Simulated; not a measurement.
**Ligand exchange: C2H7GaO + CH6O3Si → CH5GaO2 + C2H8O2Si**

Species: C2H7GaO `C[O][GaH][CH3]`, singlet; CH6O3Si `CO[SiH](O)O`, singlet; CH5GaO2 `C[O][GaH][OH]`, singlet; C2H8O2Si `CO[SiH](C)O`, singlet. The partners trade CH3 for OH: Ga–CH3 and Si–OH bonds give way to Ga–OH and Si–CH3.

Shapes, held fixed at every level: PBE0-D4/def2-TZVP. Flexible molecules stand in one conformer, not always the lowest. Programs: an electronic-structure code. Electronic energies: no zero-point or thermal term.

| level | kind | ΔE (kJ/mol) | less CCSD(T)/def2-TZVPP |
| --- | --- | --- | --- |
| HF/def2-TZVPP | Hartree–Fock | +48.0 | +4.4 |
| PBE-D4/def2-TZVPP | GGA | +39.5 | -4.1 |
| B3LYP-D4/def2-TZVPP | global hybrid | +44.2 | +0.6 |
| PBE0-D4/def2-TZVPP | global hybrid | +43.2 | -0.4 |
| B2PLYP/def2-TZVPP | double hybrid | +43.2 | -0.4 |
| CCSD/def2-TZVPP | coupled cluster or CI | +44.8 | +1.2 |
| CCSD(T)/def2-TZVPP | coupled cluster or CI | +43.6 | 0.0 |

The highest level, CCSD(T)/def2-TZVPP, gives ΔE = +43.6 kJ/mol; the levels span +39.5 to +48.0. The column of differences is taken from that level and isn't an error. No measured value is set beside it here. Relativity is left out for Ga. Outer-core shells of Ga are correlated in most correlated rows, in sets that cover them unevenly.

Time and hardware: 23 timed runs behind this (inputs of 9 to 13 atoms) took 2.4 s to 6.3 min of wall time each (median 6 s), on 2 to 4 threads of AMD EPYC 7R13 (where recorded), plus one NVIDIA H100 GPU for 7 of the runs. Some hosts and some GPUs were shared, and the program was a development build.
